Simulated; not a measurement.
**Nudged elastic band run: Ge₂H₈S**

The input (input.yaml):

```yaml
crystal:
  periodic: [false, false, false]
  atoms:
    - { symbol: Ge, position_ang: [0.479658, -0.008922, 0.107411] }
    - { symbol: Ge, position_ang: [0.363529, -0.039088, 2.53672] }
    - { symbol: H, position_ang: [-0.926365, -0.708026, 3.023865] }
    - { symbol: H, position_ang: [1.551827, -0.820471, 3.111605] }
    - { symbol: H, position_ang: [0.410109, 1.387016, 3.09705] }
    - { symbol: H, position_ang: [1.949947, -0.003641, -0.333503] }
    - { symbol: H, position_ang: [-0.203279, 1.233624, -0.465166] }
    - { symbol: H, position_ang: [-0.186703, -1.259866, -0.477168] }
    - { symbol: S, position_ang: [-3.482957, 0.324437, 0.815863] }
    - { symbol: H, position_ang: [-3.473803, -0.946929, 0.391753] }
    - { symbol: H, position_ang: [-3.613863, -0.030934, 2.101372] }
basis:
  gaussian: { orbitals: def2-SVP }
hamiltonian:
  xc: { name: BHLYP }
neb:
  order_check: false
  images: 7
  f_tol: 0.03
  max_iterations: 60
  final_atoms:
    - { symbol: Ge, position_ang: [-0.47207085, 0.15275953, -1.01310705] }
    - { symbol: Ge, position_ang: [-0.27545592, -0.27102367, 3.67674499] }
    - { symbol: H, position_ang: [-0.84702956, -0.29671943, 5.09559639] }
    - { symbol: H, position_ang: [1.02432583, -1.07765386, 3.63745031] }
    - { symbol: H, position_ang: [0.00308059, 1.17225529, 3.25805628] }
    - { symbol: H, position_ang: [0.48426468, 0.08853883, 0.18046341] }
    - { symbol: H, position_ang: [-0.08955211, 1.30580079, -1.93806427] }
    - { symbol: H, position_ang: [-0.43862987, -1.17673924, -1.77024571] }
    - { symbol: S, position_ang: [-2.54517461, 0.62107158, -0.33197423] }
    - { symbol: H, position_ang: [-2.68974516, -0.4929236, 0.40069229] }
    - { symbol: H, position_ang: [-1.28591301, -0.89816621, 2.71418959] }
  initial_path:
    images:
      - { positions_ang: [[0.479658, -0.008922, 0.107411], [0.363529, -0.039088, 2.53672], [-0.926365, -0.708026, 3.023865], [1.551827, -0.820471, 3.111605], [0.410109, 1.387016, 3.09705], [1.949947, -0.003641, -0.333503], [-0.203279, 1.233624, -0.465166], [-0.186703, -1.259866, -0.477168], [-3.482957, 0.324437, 0.815863], [-3.473803, -0.946929, 0.391753], [-3.613863, -0.030934, 2.101372]] }
      - { positions_ang: [[0.36358923, -0.00422447, 0.08272534], [0.26758619, -0.02821753, 2.59214804], [-1.04918067, -0.64208051, 3.08211858], [1.42789171, -0.85968038, 3.15567045], [0.37778349, 1.39817337, 3.14344207], [1.83332348, 0.00413897, -0.37225751], [-0.33301006, 1.24205031, -0.47753165], [-0.31338718, -1.26042523, -0.48769889], [-3.21586134, 0.23853062, 0.80722169], [-3.39282167, -0.9349285, 0.28830274], [-3.09781317, -0.02613665, 2.09566114]] }
      - { positions_ang: [[0.24752045, 0.00047306, 0.05803968], [0.17164338, -0.01734706, 2.64757607], [-1.17199634, -0.57613503, 3.14037216], [1.30395641, -0.89888976, 3.1997359], [0.34545799, 1.40933073, 3.18983414], [1.71669996, 0.01191894, -0.41101202], [-0.46274111, 1.25047663, -0.48989729], [-0.44007137, -1.26098445, -0.49822977], [-2.94876569, 0.15262424, 0.79858038], [-3.31184033, -0.922928, 0.18485248], [-2.58176334, -0.02133929, 2.08995029]] }
      - { positions_ang: [[0.13145168, 0.00517059, 0.03335402], [0.07570056, -0.0064766, 2.70300411], [-1.29481202, -0.51018954, 3.19862573], [1.18002112, -0.93809914, 3.24380135], [0.31313248, 1.4204881, 3.23622621], [1.60007644, 0.0196989, -0.44976653], [-0.59247217, 1.25890294, -0.50226294], [-0.56675555, -1.26154368, -0.50876066], [-2.68167003, 0.06671786, 0.78993907], [-3.230859, -0.9109275, 0.08140221], [-2.06571351, -0.01654194, 2.08423943]] }
      - { positions_ang: [[0.0153829, 0.00986812, 0.00866835], [-0.02024225, 0.00439387, 2.75843214], [-1.41762769, -0.44424406, 3.25687931], [1.05608582, -0.97730852, 3.2878668], [0.28080697, 1.43164547, 3.28261828], [1.48345292, 0.02747887, -0.48852104], [-0.72220323, 1.26732926, -0.51462858], [-0.69343973, -1.26210291, -0.51929154], [-2.41457437, -0.01918852, 0.78129775], [-3.14987766, -0.89892699, -0.02204805], [-1.54966368, -0.01174459, 2.07852857]] }
      - { positions_ang: [[-0.10648054, 0.04559097, -0.2467755], [-0.08404567, -0.06446051, 2.98801035], [-1.27497816, -0.4073629, 3.71655858], [1.04814583, -1.00239486, 3.37526268], [0.21137538, 1.36679792, 3.27647778], [1.23365586, 0.04274386, -0.32127493], [-0.56404045, 1.27694714, -0.8704875], [-0.62973727, -1.24076199, -0.83203008], [-2.44722443, 0.14087651, 0.50297976], [-3.03484454, -0.79742614, 0.08363703], [-1.48372602, -0.23334999, 2.23744382]] }
      - { positions_ang: [[-0.22834397, 0.08131382, -0.50221935], [-0.14784909, -0.1333149, 3.21758856], [-1.13232863, -0.37048174, 4.17623785], [1.04020583, -1.02748119, 3.46265856], [0.14194378, 1.30195038, 3.27033728], [0.9838588, 0.05800885, -0.15402881], [-0.40587767, 1.28656502, -1.22634642], [-0.5660348, -1.21942108, -1.14476863], [-2.47987449, 0.30094153, 0.22466176], [-2.91981141, -0.69592529, 0.18932212], [-1.41778835, -0.4549554, 2.39635908]] }
      - { positions_ang: [[-0.35020741, 0.11703667, -0.7576632], [-0.2116525, -0.20216928, 3.44716678], [-0.98967909, -0.33360059, 4.63591712], [1.03226583, -1.05256753, 3.55005443], [0.07251219, 1.23710283, 3.26419678], [0.73406174, 0.07327384, 0.0132173], [-0.24771489, 1.2961829, -1.58220534], [-0.50233234, -1.19808016, -1.45750717], [-2.51252455, 0.46100656, -0.05365623], [-2.80477829, -0.59442445, 0.2950072], [-1.35185068, -0.6765608, 2.55527433]] }
      - { positions_ang: [[-0.47207085, 0.15275953, -1.01310705], [-0.27545592, -0.27102367, 3.67674499], [-0.84702956, -0.29671943, 5.09559639], [1.02432583, -1.07765386, 3.63745031], [0.00308059, 1.17225529, 3.25805628], [0.48426468, 0.08853883, 0.18046341], [-0.08955211, 1.30580079, -1.93806427], [-0.43862987, -1.17673924, -1.77024571], [-2.54517461, 0.62107158, -0.33197423], [-2.68974516, -0.4929236, 0.40069229], [-1.28591301, -0.89816621, 2.71418959]] }
```

Command:

```bash
$ dft run input.yaml --threads 4 --pin off --max-ram 5120MiB --backend cpu --events-out ev --progress --plain --runs-dir out
```

Output, in part (warnings, iteration lines, the closing report on the highest movable image, with atoms numbered from 0):

```
NEB end point (image 0): max|allowed force component| = 8.422e-3 eV/Å (the criterion of neb.relax_end_points is 1.000e-2)
NEB end point (image 8): max|allowed force component| = 5.583e-3 eV/Å (the criterion of neb.relax_end_points is 1.000e-2)
NEB iter   1: max|band force component| = 1.313e1 eV/Å  barrier→ = 5.6945 eV  barrier← = 5.8174 eV  Δτ_max = 0.2000 Å  (218 SCF iters)
NEB iter   2: max|band force component| = 4.490e0 eV/Å  barrier→ = 3.7785 eV  barrier← = 3.9014 eV  Δτ_max = 0.2000 Å  (202 SCF iters)
NEB iter   3: max|band force component| = 1.975e0 eV/Å  barrier→ = 2.9086 eV  barrier← = 3.0314 eV  Δτ_max = 0.2000 Å  (198 SCF iters)
NEB iter   4: max|band force component| = 1.279e0 eV/Å  barrier→ = 2.5381 eV  barrier← = 2.6609 eV  Δτ_max = 0.1946 Å  (195 SCF iters)
NEB iter   5: max|band force component| = 1.018e0 eV/Å  barrier→ = 2.7687 eV  barrier← = 2.8915 eV  Δτ_max = 0.2000 Å  (193 SCF iters)
NEB iter   6: max|band force component| = 1.128e0 eV/Å  barrier→ = 3.0224 eV  barrier← = 3.1453 eV  Δτ_max = 0.0999 Å  (193 SCF iters)
NEB iter   7: max|band force component| = 5.990e-1 eV/Å  barrier→ = 2.9368 eV  barrier← = 3.0597 eV  Δτ_max = 0.1003 Å  (193 SCF iters)
NEB iter   8: max|band force component| = 7.690e-1 eV/Å  barrier→ = 2.8774 eV  barrier← = 3.0002 eV  CI = image 4  Δτ_max = 0.2000 Å  (193 SCF iters)
NEB iter   9: max|band force component| = 1.237e0 eV/Å  barrier→ = 2.4993 eV  barrier← = 2.6222 eV  CI = image 4  Δτ_max = 0.1003 Å  (195 SCF iters)
NEB iter  10: max|band force component| = 1.432e0 eV/Å  barrier→ = 2.7133 eV  barrier← = 2.8361 eV  CI = image 4  Δτ_max = 0.1948 Å  (192 SCF iters)
NEB iter  11: max|band force component| = 7.565e-1 eV/Å  barrier→ = 3.0701 eV  barrier← = 3.1929 eV  CI = image 4  Δτ_max = 0.2000 Å  (200 SCF iters)
NEB iter  12: max|band force component| = 6.753e-1 eV/Å  barrier→ = 3.0131 eV  barrier← = 3.1359 eV  CI = image 4  Δτ_max = 0.1089 Å  (192 SCF iters)
NEB iter  13: max|band force component| = 3.822e-1 eV/Å  barrier→ = 2.9526 eV  barrier← = 3.0755 eV  CI = image 4  Δτ_max = 0.0708 Å  (190 SCF iters)
NEB iter  14: max|band force component| = 2.296e-1 eV/Å  barrier→ = 2.9476 eV  barrier← = 3.0705 eV  CI = image 4  Δτ_max = 0.0689 Å  (185 SCF iters)
NEB iter  15: max|band force component| = 1.894e-1 eV/Å  barrier→ = 2.9368 eV  barrier← = 3.0597 eV  CI = image 4  Δτ_max = 0.0562 Å  (192 SCF iters)
NEB iter  16: max|band force component| = 1.311e-1 eV/Å  barrier→ = 2.9305 eV  barrier← = 3.0534 eV  CI = image 4  Δτ_max = 0.0400 Å  (183 SCF iters)
NEB iter  17: max|band force component| = 9.064e-2 eV/Å  barrier→ = 2.9261 eV  barrier← = 3.0489 eV  CI = image 4  Δτ_max = 0.0713 Å  (185 SCF iters)
NEB iter  18: max|band force component| = 1.050e-1 eV/Å  barrier→ = 2.9222 eV  barrier← = 3.0451 eV  CI = image 4  Δτ_max = 0.0357 Å  (187 SCF iters)
NEB iter  19: max|band force component| = 8.130e-2 eV/Å  barrier→ = 2.9162 eV  barrier← = 3.0390 eV  CI = image 4  Δτ_max = 0.0358 Å  (183 SCF iters)
NEB iter  20: max|band force component| = 6.851e-2 eV/Å  barrier→ = 2.9114 eV  barrier← = 3.0343 eV  CI = image 4  Δτ_max = 0.0357 Å  (184 SCF iters)
NEB iter  21: max|band force component| = 7.081e-2 eV/Å  barrier→ = 2.9074 eV  barrier← = 3.0302 eV  CI = image 4  Δτ_max = 0.0358 Å  (182 SCF iters)
NEB iter  22: max|band force component| = 6.448e-2 eV/Å  barrier→ = 2.9036 eV  barrier← = 3.0265 eV  CI = image 4  Δτ_max = 0.0357 Å  (181 SCF iters)
NEB iter  23: max|band force component| = 6.188e-2 eV/Å  barrier→ = 2.9002 eV  barrier← = 3.0230 eV  CI = image 4  Δτ_max = 0.0357 Å  (182 SCF iters)
NEB iter  24: max|band force component| = 5.708e-2 eV/Å  barrier→ = 2.8970 eV  barrier← = 3.0198 eV  CI = image 4  Δτ_max = 0.0716 Å  (185 SCF iters)
NEB iter  25: max|band force component| = 4.536e-2 eV/Å  barrier→ = 2.8912 eV  barrier← = 3.0141 eV  CI = image 4  Δτ_max = 0.1437 Å  (186 SCF iters)
NEB iter  26: max|band force component| = 3.547e-2 eV/Å  barrier→ = 2.8836 eV  barrier← = 3.0065 eV  CI = image 4  Δτ_max = 0.1433 Å  (178 SCF iters)
NEB iter  27: max|band force component| = 5.108e-2 eV/Å  barrier→ = 2.8797 eV  barrier← = 3.0025 eV  CI = image 4  Δτ_max = 0.0714 Å  (184 SCF iters)
NEB iter  28: max|band force component| = 1.349e-1 eV/Å  barrier→ = 2.8809 eV  barrier← = 3.0037 eV  CI = image 4  Δτ_max = 0.0357 Å  (179 SCF iters)
NEB iter  29: max|band force component| = 9.696e-2 eV/Å  barrier→ = 2.8778 eV  barrier← = 3.0007 eV  CI = image 4  Δτ_max = 0.0357 Å  (184 SCF iters)
NEB iter  30: max|band force component| = 6.449e-2 eV/Å  barrier→ = 2.8773 eV  barrier← = 3.0002 eV  CI = image 4  Δτ_max = 0.0356 Å  (183 SCF iters)
NEB iter  31: max|band force component| = 5.946e-2 eV/Å  barrier→ = 2.8767 eV  barrier← = 2.9996 eV  CI = image 4  Δτ_max = 0.0356 Å  (175 SCF iters)
NEB iter  32: max|band force component| = 5.313e-2 eV/Å  barrier→ = 2.8763 eV  barrier← = 2.9992 eV  CI = image 4  Δτ_max = 0.0356 Å  (169 SCF iters)
NEB iter  33: max|band force component| = 2.454e-2 eV/Å  barrier→ = 2.8761 eV  barrier← = 2.9990 eV  CI = image 4  Δτ_max = 0.0000 Å  (341 SCF iters)
Total energy: -123980.14617723 eV, -4556.1863352520 hartree
Atom 0 at    -0.248565     0.101245    -0.015183 Å, force     0.004689     0.002931    -0.008673 eV/Å
Atom 1 at    -0.151021    -0.004505     2.808904 Å, force     0.002500     0.003160    -0.006828 eV/Å
Atom 2 at    -1.218487    -0.076112     3.904478 Å, force    -0.002509     0.000500     0.002809 eV/Å
Atom 3 at     0.765324    -1.228649     2.869127 Å, force    -0.000198    -0.003331     0.000649 eV/Å
Atom 4 at     0.669784     1.280495     2.936739 Å, force     0.002733    -0.000185     0.001043 eV/Å
Atom 5 at     1.245824     0.079686     0.415353 Å, force     0.000828    -0.001663     0.001334 eV/Å
Atom 6 at    -0.515836     1.479776    -0.597054 Å, force    -0.001369     0.001621     0.002568 eV/Å
Atom 7 at    -0.441540    -1.142597    -0.870761 Å, force     0.000913    -0.002960    -0.003115 eV/Å
Atom 8 at    -2.927690    -0.009016     0.486794 Å, force     0.006701    -0.003889     0.000166 eV/Å
Atom 9 at    -2.942462    -1.351356     0.514348 Å, force     0.001881     0.000797     0.001778 eV/Å
Atom 10 at    -1.367233    -0.001766     1.457055 Å, force    -0.016169     0.003020     0.008271 eV/Å
Dipole moment:     0.570683    -0.132007     0.086389 e Å
```

The forces met the threshold. Neighbouring images differ by up to 2.3 eV, so the band resolves the path poorly. A vibrational analysis at the climbing image gives one clearly imaginary mode, 1353i cm⁻¹: a first-order saddle point. The orbitals stay closed-shell, which can raise the energy where a bond breaks towards radicals; this wasn't checked here.

Final band (atoms are numbered from 1 in the order of the input):

| image | path coordinate (Å) | energy (kJ/mol) | Ge1–Ge2 (Å) | S9–H11 (Å) | Ge1–S9 (Å) |
| --- | --- | --- | --- | --- | --- |
| 0 | 0.00 | 0.0 | 2.43 | 1.34 | 4.04 |
| 1 | 1.14 | -0.1 | 2.43 | 1.34 | 4.08 |
| 2 | 2.29 | 3.7 | 2.43 | 1.34 | 3.89 |
| 3 | 3.43 | 52.2 | 2.48 | 1.35 | 3.31 |
| 4 | 4.57 | 277.5 | 2.83 | 1.84 | 2.73 |
| 5 | 5.87 | 62.3 | 3.52 | 2.35 | 2.28 |
| 6 | 7.16 | -7.7 | 4.23 | 2.95 | 2.23 |
| 7 | 8.45 | -11.9 | 4.80 | 3.51 | 2.23 |
| 8 | 9.75 | -11.9 | 4.71 | 3.63 | 2.23 |

Run time: 9.9 min on 4 threads of Arm Neoverse V1, with other jobs on the host, peak memory 0.36 GiB.
